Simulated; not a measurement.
Results of a calculation; reference values are marked as such.
Neutral moscovium, 115 electrons, occupied as [Rn] 5f14 6d10 7s2 7p3 (a chosen configuration; the ground configuration is not known). Level of theory: Dirac Kohn-Sham, PBEsol, spin-unpolarised, spherical densities, finite nucleus; open shells fill j = l - 1/2 first; Fermi nuclear charge, rms radius 6.1 fm (estimated from 0.836 A^(1/3) + 0.57 fm) (a radial shooting solver on a logarithmic mesh with Libxc functionals).

Normalised radial functions P(r) = r R(r) (large component), r in bohr:

r,6d3/2,6d5/2
0.0008416,0.0001,0.0000
0.001371,0.0002,0.0000
0.002233,0.0007,0.0002
0.003668,0.0019,0.0007
0.005975,0.0054,0.0026
0.009733,0.0158,0.0093
0.01586,0.0438,0.0301
0.02604,0.1103,0.0855
0.04242,0.2150,0.1848
0.0691,0.2499,0.2434
0.1135,-0.0207,0.0256
0.1848,-0.3490,-0.3217
0.3011,0.1018,0.0288
0.4906,0.4706,0.4701
0.8056,-0.4873,-0.3622
1.312,-0.9615,-0.9351
2.138,-0.4719,-0.5333
3.511,-0.0864,-0.1202
5.719,-0.0050,-0.0096
9.316,0.0000,-0.0002

6d3/2: eigenvalue -22.533 eV, 3 radial nodes at r = 0.111, 0.282, 0.654 bohr, <r> = 1.43 bohr, 90 % of the charge inside 2.11 bohr. 6d5/2: eigenvalue -17.634 eV, 3 radial nodes at r = 0.117, 0.295, 0.684 bohr, <r> = 1.53 bohr, 90 % of the charge inside 2.28 bohr.

Cost: the calculation behind this needed 0.23 s of wall time on one thread (processor not recorded).
